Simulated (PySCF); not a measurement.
Problem. What does the PBE0-D3(BJ)/def2-SVP structure of 3,5-difluoropyridine, `c1(F)cc(cnc1)F` look like in three dimensions?

Solution. 
```xyz
11
C5H3F2N angstrom
F      2.524    0.969    0.228
C      1.338    0.380    0.155
C      1.241   -1.003    0.297
N      0.074   -1.631    0.229
C     -1.033   -0.929    0.021
C     -1.002    0.456   -0.127
F     -2.129    1.123   -0.335
C      0.201    1.145   -0.062
H      2.145   -1.596    0.471
H     -1.989   -1.461   -0.035
H      0.249    2.229   -0.176
```

Any rigid rotation of these coordinates is as good. Atoms count from 1 in this order. The 6-membered ring C2–C3–N4–C5–C6–C8 has internal angles of 116.4° to 121.7°; it is planar, 0.00 Å rms from its mean plane, widest ring torsion 0°. The 8 heavy atoms lie in one plane (0.001 Å rms).

Bonds between heavy atoms (Å): F1–C2 1.326, C2–C3 1.394, C3–N4 1.327, N4–C5 1.327, C5–C6 1.394, C6–F7 1.326, C6–C8 1.388, C2–C8 1.388.

The calculation used PBE0-D3(BJ)/def2-SVP geometry optimisation, gas phase in PySCF.

Point group: C2v (every atom within 0.08 Å of its image). No PBE0-D3(BJ)/def2-SVP frequencies stand behind this structure, so it isn't proved a minimum.

Cost: the PBE0-D3(BJ)/def2-SVP geometry optimisation behind this (11 atoms in its input) took 25 s of wall time on one thread (processor not recorded).
